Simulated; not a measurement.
Species: Ar4+. Configuration: [Ne] 3s2 3p2. Method: scalar-relativistic Kohn-Sham, SCAN, spin-polarised, spherical densities, finite nucleus; open shells are filled with parallel spins first; meta-GGA in the generalised Kohn-Sham scheme; Fermi nuclear charge, rms radius 3.4274 fm; computed with a radial shooting solver on a logarithmic mesh with Libxc functionals.

Normalised radial functions P(r) = r R(r), r in bohr:

```
   r/bohr * 2s down, o 2p down (the largest magnitude, 1.63, reaches the edge; | marks zero, & curves that meet)
 0.008042                             o    *
 0.008995                             o    *
  0.01014                             o     *
  0.01143                             o      *
  0.01279                             o      *
  0.01442                             |o      *
  0.01626                             |o       *
  0.01819                             |o       *
   0.0205                             |o        *
  0.02293                             |o         *
  0.02586                             | o        *
  0.02916                             | o         *
  0.03261                             | o         *
  0.03677                             |  o         *
  0.04146                             |   o        *
  0.04637                             |   o        *
  0.05228                             |    o       *
  0.05895                             |     o     *
  0.06593                             |       o  *
  0.07434                             |        o*
  0.08315                             |       * o
  0.09375                             |    *      o
   0.1057                             |  *          o
   0.1182                             *               o
   0.1333                         *   |                 o
   0.1503                     *       |                   o
   0.1681                 *           |                     o
   0.1895             *               |                      o
    0.212          *                  |                        o
    0.239      *                      |                         o
   0.2695    *                        |                         o
   0.3015   *                         |                         o
   0.3399  *                          |                        o
   0.3832   *                         |                       o
   0.4286    *                        |                     o
   0.4833       *                     |                   o
   0.5449          *                  |                o
   0.6095             *               |             o
   0.6872                 *           |          o
   0.7686                    *        |       o
   0.8667                       *     |     o
   0.9771                         *   |   o
    1.093                           * |  o
    1.232                            *|o
    1.389                            *|o
    1.554                             &
    1.752                             &
    1.976                             &
     2.21                             &
    2.491                             &
    2.787                             &
    3.142                             &
    3.543                             &
    3.963                             &
    4.468                             &
```

2s down: eigenvalue -370.49 eV, 1 radial node at r = 0.117 bohr, <r> = 0.411 bohr, 90 % of the charge inside 0.641 bohr. 2p down: eigenvalue -301.23 eV, 0 radial nodes, <r> = 0.374 bohr, 90 % of the charge inside 0.618 bohr.

Timing: the calculation behind this took 0.5 s of wall time on one thread (processor not recorded).
